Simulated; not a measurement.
Results of a calculation; reference values are marked as such.
Species: Zr4+. Configuration: [Ar] 3d9.75 4s2 4p6 4f0.25 (fractional occupations, a model configuration).

Level of theory: scalar-relativistic Kohn-Sham, PBE, spin-polarised, spherical densities, finite nucleus; open shells are filled with parallel spins first (spin-orbit coupling, left out, can overturn this in heavy ions); Fermi nuclear charge, rms radius 4.2694 fm (a radial shooting solver on a logarithmic mesh with Libxc functionals).

Energy parts (eV):
total: -97792.304
kinetic: 100556.675
electron-nucleus: -233734.057
Hartree: 38442.495
exchange-correlation: -3057.416

Orbitals (lengths in bohr, moments of r in powers of bohr):
orbital  occ.  eigenvalue (eV)     <r^2>
1s up       1        -17875.88  0.001853
1s down     1        -17875.88  0.001853
2s up       1        -2521.932   0.03117
2s down     1        -2521.580   0.03116
2p up       3        -2254.526   0.02455
2p down     3        -2254.263   0.02454
3s up       1        -454.5987    0.2397
3s down     1        -454.1271    0.2398
3p up       3        -367.4550    0.2470
3p down     3        -366.9827    0.2472
3d up       5        -224.7189    0.2437
3d down  4.75        -224.2018    0.2441
4s up       1         -98.4391     1.567
4s down     1         -98.3170     1.566
4p up       3         -75.3500     1.920
4p down     3         -75.2185     1.917
4d up       0         -42.3373     3.243
4d down     0         -42.1338     3.208
4f up    0.25         -18.6251     11.24
5s up       0         -34.6219     8.075
5s down     0         -34.0609     7.871

The highest occupied level is 4f up at -18.625 eV. The configuration is held as typed, so some empty levels lie below it. Spin moment in Bohr magnetons: 0.5.

Cost: the run behind this took 0.21 s of wall time on one thread (processor not recorded).
